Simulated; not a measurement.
The same path of H₇N₃Si (11 atoms, charge 0, multiplicity 1) was run twice with different band settings. Lost on the way: Si1–H2, Si1–N3. Made: H2–N3.

Method: RKS B3LYP-D4/6-31G*.

Relaxed end points:

```xyz
11
Properties=species:S:1:pos:R:3
Si 0.045 -0.021 0.235
H -0.214 -0.256 1.687
N 1.764 0.186 0.169
H 2.347 -0.346 0.803
H 2.226 0.325 -0.722
N -0.564 1.377 -0.573
H -1.555 1.450 -0.763
H -0.150 2.280 -0.385
N -0.791 -1.330 -0.534
H -0.819 -2.233 -0.076
H -0.756 -1.433 -1.541
```

```xyz
11
Properties=species:S:1:pos:R:3
Si -1.199 0.070 0.482
H 2.054 -0.011 1.610
N 2.225 -0.050 0.606
H 1.693 -0.850 0.266
H 1.755 0.764 0.213
N -0.822 1.347 -0.633
H -0.576 1.262 -1.614
H -0.931 2.316 -0.358
N -0.914 -1.304 -0.543
H -1.088 -2.241 -0.203
H -0.663 -1.302 -1.527
```

Common settings: movable images 7; climbing image yes; optimiser quadratic models (default); start path through a guess of the saddle point; force threshold 0.05 eV/Å; iteration limit 60; end points relaxed.

| run | spring |
| --- | --- |
| 1 | 5.0 eV/Å² |
| 2 | 50.0 eV/Å² |

What does each run give, and how far can it be trusted?

Run 1: converged after 12 iterations, highest image 3.320 eV above the first end. Neighbouring images differ by up to 2.1 eV, so the band resolves the path poorly. A vibrational analysis at the climbing image gives 3 clearly imaginary modes (1539i, 132i, 93i cm⁻¹): a point of higher order, so a lower path passes nearby.
Run 2: converged after 22 iterations, highest image 3.307 eV above the first end. The profile has 2 maxima (images 4, 6) with wells between them (image 5): this band takes more than one step, which may be the mechanism or a detour left from its start path. Neighbouring images differ by up to 2.4 eV, so the band resolves the path poorly. The order of the stationary point at the top wasn't checked.
The orbitals stay closed-shell, which can raise the energy where a bond breaks towards radicals; this wasn't checked here.

Wall time of the runs: B3LYP-D4/6-31G* relaxation (2 runs, 11 atoms), 11 to 20 s each; B3LYP-D4/6-31G* vibrational analysis, 78 s; B3LYP-D4/6-31G* path search (2 runs, 11 atoms), 2.3 to 4.4 min each. They ran on one thread of AMD EPYC 9R45 (Zen 5). Launch command: `dft run input.yaml --threads 1 --pin off --max-ram 2048MiB --backend cpu --events-out ev --progress --plain --runs-dir out`. The times give a sense of scale, and aren't a controlled comparison. The hosts were shared with other jobs. The program was a development build.
